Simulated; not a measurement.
`C[Si](F)(Cl)C#N` → `[CH2]` (triplet) + `N#C[SiH](F)Cl` at 500 K and 1 bar (formal loss of a carbene).

Isolated molecules relaxed with PBE0-D4/def2-TZVP; ΔE leaves out vibrations. CCSD(T)/CBS adds triple-zeta CCSD(T) − MP2 to the extrapolated MP2 energy (def2 sets, frozen cores). This one scheme is used for every species. Triplets are unrestricted, without spin–orbit coupling.

```csv
species,CCSD(T)/CBS energy (Eh),H − E (kJ/mol),S (J/(mol·K))
`C[Si](F)(Cl)C#N`,-981.39630,181.3,429.0
`[CH2]` (triplet),-39.09499,62.7,213.9
`N#C[SiH](F)Cl`,-942.11148,95.1,375.4
```

H − E and S are ideal-gas, rigid-rotor, harmonic terms from PBE0-D4/def2-TZVP, for one conformer and one mirror image of each species, with the whole ground term of open shells counted as degenerate. 1 Eh = 2625.50 kJ/mol, R = 8.31446 J/(mol·K).

Problem. By hand: ΔE, ΔH, ΔS and ΔG.

Solution. ΔE = (-39.09499) + (-942.11148) − (-981.39630) = 0.18983 Eh = 498.4 kJ/mol. Δ(H − E) = 62.7 + 95.1 − 181.3 = -23.5, so ΔH = 474.9 kJ/mol. ΔS = 213.9 + 375.4 − 429.0 = 160.3 J/(mol·K). ΔG = 474.9 − 500 × (160.3)/1000 = 394.8 kJ/mol.

Problem. By hand: the equilibrium constant, and the temperature at which ΔG would vanish if ΔH and ΔS stayed fixed.

Solution. log₁₀ K = −ΔG/(RT ln 10) = -41.2. ΔG = 0 at ΔH/ΔS = 2963 K, far beyond where these terms or the molecules hold.

The number of gas molecules changes by +1, which sets the sign of ΔS. A doubt of 5 kJ/mol in ΔE shifts log₁₀ K by 0.5 here. Other conformers and mirror images would add mixing entropy, several J/(mol·K) or more a flexible species. A triplet takes part, so the spin changes. These are equilibria of isolated gas molecules and say nothing of rates. Largest T1 diagnostic: 0.012 (customary marks: 0.02 for closed shells, 0.045 for open ones).

Wall-clock times of runs on species here (3 to 9 atoms): PBE0-D4/def2-TZVP relaxation (3 runs), 2.4 to 25 s each on 2 threads, plus one NVIDIA H100 GPU for one of the runs; PBE0-D4/def2-TZVP vibrational analysis (3 runs), 1.9 s to 1.8 min each on 2 threads, plus one NVIDIA H100 GPU for one of the runs. The processor was AMD EPYC 7R13 (where recorded). Some hosts and some GPUs were shared, so the times are rough. The program was a development build.
